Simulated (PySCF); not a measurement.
Choosing a molecule for a target property.

Species are written as SMILES; each is one conformer at its optimised geometry, gas phase, non-relativistic unless stated. Electronic properties by PySCF.

Dipoles, sizes and rotational constants follow the conformer. The torsions of the flexible species, by atom-mapped SMILES:
- `[CH3:1][Si@@:2]([SiH3:3])([SH:4])[C:5]#[N:6]`: H–S4–Si2–C1 166°
- `[CH3:1][CH:2]([CH3:3])[C@H:4]1[CH2:5][O:6][SiH2:7]1`: C1–C2–C4–C5 -168°
- `[N:1]#[C:2][SiH2:3][SiH2:4][CH2:5][SiH2:6][SiH3:7]`: C2–Si3–Si4–C5 25°, Si3–Si4–C5–Si6 62°, Si4–C5–Si6–Si7 176°

The conformers of `C=N[Si@H]1C[SiH2][SiH2][SiH2]1` and `C[Si]1(C)CCCO1` aren't listed.

(1) Wanted: lowest singlet excitation between 6 eV and 6.7 eV (TDDFT CAM-B3LYP/def2-SVPD) and HOMO energy below -8.7 eV (CAM-B3LYP/def2-SVPD), at GFN2-xTB geometries. Which candidate meets both?
A. `CC(C)[C@H]1CO[SiH2]1`
B. `[SiH2]1[SiH2][Si@H](C[SiH2]1)N=C`
C. `C[Si@@]([SiH3])(S)C#N`
D. `N#C[SiH2][SiH2]C[SiH2][SiH3]`

(2) Wanted: static isotropic polarisability above 120 au (CAM-B3LYP/def2-SVPD) and HOMO–LUMO gap above 8.7 eV (CAM-B3LYP/def2-SVPD), at GFN2-xTB geometries. Which candidate meets both?
A. `N#C[SiH2][SiH2]C[SiH2][SiH3]`
B. `C[Si]1(C)CCCO1`
C. `C[Si@@]([SiH3])(S)C#N`
D. `C=N[Si@H]1C[SiH2][SiH2][SiH2]1`

Answers

(1) A. Computed values:
| species | lowest singlet excitation | HOMO energy |
| --- | --- | --- |
| [SiH2]1[SiH2][Si@H](C[SiH2]1)N=C | 4.00 eV | -8.43 eV |
| C[Si@@]([SiH3])(S)C#N | 5.56 eV | -8.97 eV |
| CC(C)[C@H]1CO[SiH2]1 | 6.40 eV | -9.14 eV |
| N#C[SiH2][SiH2]C[SiH2][SiH3] | 6.90 eV | -9.61 eV |

(2) A. Computed values:
```
                       species  static isotropic polarisability  HOMO–LUMO gap
                C[Si]1(C)CCCO1                          84.6 au       10.08 eV
         C[Si@@]([SiH3])(S)C#N                         103.9 au        8.90 eV
  N#C[SiH2][SiH2]C[SiH2][SiH3]                         138.3 au        9.69 eV
C=N[Si@H]1C[SiH2][SiH2][SiH2]1                         144.2 au        8.43 eV
```

Run times: 5 timed runs behind this (TDDFT CAM-B3LYP/def2-SVPD; inputs of 13 to 19 atoms) took 63 s to 2.7 min of wall time each (median 98 s), on one thread of Arm Neoverse N1 or Arm Neoverse V1. The hosts were shared, so the times are rough.
